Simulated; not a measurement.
Reactions of C₃H₉B₂N (`BN(B)CC=C`).

Computed with an electronic-structure code on PBE0-D4/def2-TZVP structures; ΔE is electronic, products minus reactants. CCSD(T)/CBS is the MP2 limit (def2-TZVPP, def2-QZVPP) plus CCSD(T) − MP2 in def2-TZVPP, frozen cores. This one scheme is used for every species, atoms too. Functionals use def2-TZVPP. Open shells (•) are unrestricted, without spin–orbit coupling. Spin–orbit coupling would lower the free atoms: a little for B, C. Each species was taken in one conformer, which may not be the lowest.

| reaction | ωB97M-V (kJ/mol) | HF/CBS(def2) (kJ/mol) | MP2/CBS(def2) (kJ/mol) | PBE0-D4 (kJ/mol) | CCSD(T)/CBS(def2) (kJ/mol) |
| --- | --- | --- | --- | --- | --- |
| `BN(B)CC=C` + `B[SiH2]O` → `BO[SiH2]B` + `BNCC=C` | -43 | -55 | -38 | -43 | -42 |
| `BN(B)CC=C` + `CC(=O)O` → `C=CCOC(C)=O` + `BNB` | 9 | -5 | 14 | 12 | 10 |
| `BN(B)CC=C` + `C=CS` → `BSC=C` + `BNCC=C` | -8 | -1 | -9 | -16 | -10 |
| `BN(B)CC=C` + `N[SiH2]CO` → `BN[SiH2]CO` + `BNCC=C` | -35 | -41 | -31 | -37 | -35 |
| `BN(B)CC=C` + `O[SiH](S)Cl` → `BO[SiH](S)Cl` + `BNCC=C` | -32 | -45 | -27 | -32 | -31 |
| `BN(B)CC=C` + `C=CSC` → `BC(=C)SC` + `BNCC=C` | 75 | 79 | 76 | 70 | 74 |
| `BN(B)CC=C` → `CN1BCBC1` | -45 | -13 | -43 | -63 | -37 |
| `BN(B)CC=C` + `C[O][AlH][NH2]` → `B[NH][AlH][O]C` + `BNCC=C` | -28 | -10 | -21 | -34 | -25 |
| `BN(B)CC=C` + `OCF` → `BOCF` + `BNCC=C` | -37 | -45 | -32 | -36 | -35 |
| `BN(B)CC=C` → 2 B• + 3 C• + 9 H• + N• | 6002 | 4531 | 6035 | 6017 | 5949 |

Largest T1 diagnostic: 0.015, for `CC(=O)O`.

Wall-clock times of runs on species here (6 to 15 atoms): PBE0-D4/def2-TZVPP single point (20 runs), 0.75 to 5.5 s each on 2 to 4 threads, plus one NVIDIA H100 GPU for one of the runs; CCSD(T)/def2-QZVPP single point (2 runs), 30 s to 5.6 min each on 2 to 4 threads, plus one NVIDIA H100 GPU for one of the runs. They ran on various AMD EPYC, Arm Neoverse and Intel Xeon processors (where recorded). Some hosts and some GPUs were shared, so the times are rough. The program was a development build.
